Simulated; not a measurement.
Calculated with an electronic-structure code (gas phase, PBE0-D4/def2-TZVP geometries, no zero-point term in ΔE). CBS: MP2 limit from def2 TZ/QZ plus the TZ coupled-cluster correction, frozen cores. This one scheme is used for every species. One conformer a species, not always the lowest.

Consider the formal exchange of groups at a B–O bond: `BOB` + `CN[SiH3]` → `BCN[SiH3]` + `BO`.

| species | CCSD(T)/def2-TZVPP energy (Eh) |
| --- | --- |
| `BOB` | -127.15338 |
| `CN[SiH3]` | -385.97073 |
| `BCN[SiH3]` | -411.33097 |
| `BO` | -101.75204 |

**Question.** Work out ΔE.

**Answer.** ΔE = (-411.33097) + (-101.75204) − (-127.15338) − (-385.97073) = 0.04110 Eh = +25.8 kcal/mol. CCSD(T)/CBS gives +25.6 kcal/mol.

Largest T1 diagnostic among the species: 0.014.

From PBE to PBE0 (25 % exact exchange), in def2-TZVPP and without D4, ΔE moves by +1.2 kcal/mol. In def2-TZVPP, CCSD(T) changes the Hartree–Fock value by −4.1 kcal/mol (the triples alone add −0.4 kcal/mol) and MP2 changes it by −3.8 kcal/mol.

Wall-clock times of runs on species here: PBE0-D4/def2-TZVP vibrational analysis (4 runs), 13 s to 2.8 min each. They ran on 2 to 4 threads of Intel Xeon 6975P-C or Intel Xeon Platinum 8259CL (where recorded). Some shared hosts; development build.
